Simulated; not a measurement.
`C[CH2][Ge][SH]` + HBr → `[SH][Ge][Br]` + `CC` at 500 K and 1 bar (ligand exchange at a Ge–C bond).

Gas-phase electronic energies from the program, PBE0-D4/def2-TZVP geometries. CCSD(T)/CBS adds triple-zeta CCSD(T) − MP2 to the extrapolated MP2 energy (def2 sets, frozen cores). This one scheme is used for every species. For Br, Ge outer-core shells are correlated without core-valence functions, which leaves a few kJ/mol of doubt a bond. Scalar relativity is left out up to krypton. Each species was taken in one conformer, which may not be the lowest.

```json
{"species": "`C[CH2][Ge][SH]`", "CCSD(T)/CBS energy (Eh)": "-2553.61466", "H − E (kJ/mol)": "237.3", "S (J/(mol·K))": "398.8"}
{"species": "HBr", "CCSD(T)/CBS energy (Eh)": "-2573.91920", "H − E (kJ/mol)": "30.5", "S (J/(mol·K))": "213.7"}
{"species": "`[SH][Ge][Br]`", "CCSD(T)/CBS energy (Eh)": "-5047.87083", "H − E (kJ/mol)": "55.7", "S (J/(mol·K))": "354.8"}
{"species": "`CC`", "CCSD(T)/CBS energy (Eh)": "-79.71954", "H − E (kJ/mol)": "220.5", "S (J/(mol·K))": "259.9"}
```

H − E and S are ideal-gas, rigid-rotor, harmonic terms from PBE0-D4/def2-TZVP, for one conformer and one mirror image of each species. 1 Eh = 2625.50 kJ/mol, R = 8.31446 J/(mol·K).

Question: By hand: ΔE, ΔH, ΔS and ΔG.

Answer: ΔE = (-5047.87083) + (-79.71954) − (-2553.61466) − (-2573.91920) = -0.05651 Eh = -148.4 kJ/mol. Δ(H − E) = 55.7 + 220.5 − 237.3 − 30.5 = 8.4, so ΔH = -140.0 kJ/mol. ΔS = 354.8 + 259.9 − 398.8 − 213.7 = 2.2 J/(mol·K). ΔG = -140.0 − 500 × (2.2)/1000 = -141.1 kJ/mol.

Question: By hand: the equilibrium constant, and the temperature at which ΔG would vanish if ΔH and ΔS stayed fixed.

Answer: log₁₀ K = −ΔG/(RT ln 10) = 14.7. ΔH and −TΔS have one sign here, so there is no such temperature. One of them is within its doubt of zero, so this could turn.

The number of gas molecules stays the same, so ΔS is small and ΔH decides. A doubt of 5 kJ/mol in ΔE shifts log₁₀ K by 0.5 here. Other conformers and mirror images would add mixing entropy, several J/(mol·K) or more a flexible species. These are equilibria of isolated gas molecules and say nothing of rates. Largest T1 diagnostic: 0.013 (customary marks: 0.02 for closed shells, 0.045 for open ones).

Wall-clock times of runs on species here (2 to 10 atoms): PBE0-D4/def2-TZVP relaxation (4 runs), 2.5 to 31 s each; PBE0-D4/def2-TZVP vibrational analysis (4 runs), 3.5 s to 3.1 min each. They ran on 2 to 4 threads of AMD EPYC 7R13 or Intel Xeon 6975P-C (where recorded). Some hosts were shared, so the times are rough. The program was a development build.
